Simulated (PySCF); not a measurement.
States of one metal complex from SC-NEVPT2 in the d shell, PySCF, above the ground state:

| 2S+1 | degeneracy | energy / cm⁻¹ | f (electric dipole) |
| --- | --- | --- | --- |
| 3 | 1 | 0 | – |
| 1 | 2 | 10384 | – |
| 3 | 3 | 12601 | 0 |
| 3 | 3 | 18222 | 1.1e-02 |
| 1 | 1 | 18434 | – |
| 1 | 3 | 22799 | – |
| 1 | 3 | 24714 | – |
| 3 | 3 | 27253 | 5.2e-03 |
| 1 | 2 | 33680 | – |
| 1 | 3 | 36152 | – |
| 1 | 1 | 48270 | – |

Question: Which of these complexes, all computed at model or optimised geometries, gave the data?
A. [V(NH3)6]3+ (d2, octahedral)
B. [V(CN)4]- (d2, tetrahedral)
C. [NiI4]2- (d8, tetrahedral)
D. NiI2 (d8, linear)

Answer: B. [V(CN)4]- (d2, tetrahedral) has 3A2, then 1E at 10384, 3T2 at 12601 cm⁻¹ (NEVPT2). The others: NiI2 (d8, linear) has 3Σg-, then 3Πg at 371, 3Δg at 1368 cm⁻¹ (NEVPT2); [NiI4]2- (d8, tetrahedral) has 3A'' (from 3T1), then 3A'' (from 3T1) at 1107, 3A' (from 3T1) at 1158 cm⁻¹ (NEVPT2); [V(NH3)6]3+ (d2, octahedral) has 3Eg (from 3T1g), then 3Ag (from 3T1g) at 203, 1Ag (from 1T2g) at 11305 cm⁻¹ (NEVPT2).

On [V(CN)4]-: The geometry is a model, and the complex may not exist in this form. An active orbital has only 0.74 squared overlap with the free ion's shell, so the metal shell alone is a small active space here. NEVPT2 on the d shell alone tends to put d–d bands too high for such charged or covalently bound ions.

Cost: 4 timed runs behind this (inputs of 3 to 25 atoms) took 15 to 46 s of wall time each, on one thread of various AMD EPYC, Arm Neoverse and Intel Xeon processors. The hosts were shared with other jobs, which can slow a run.
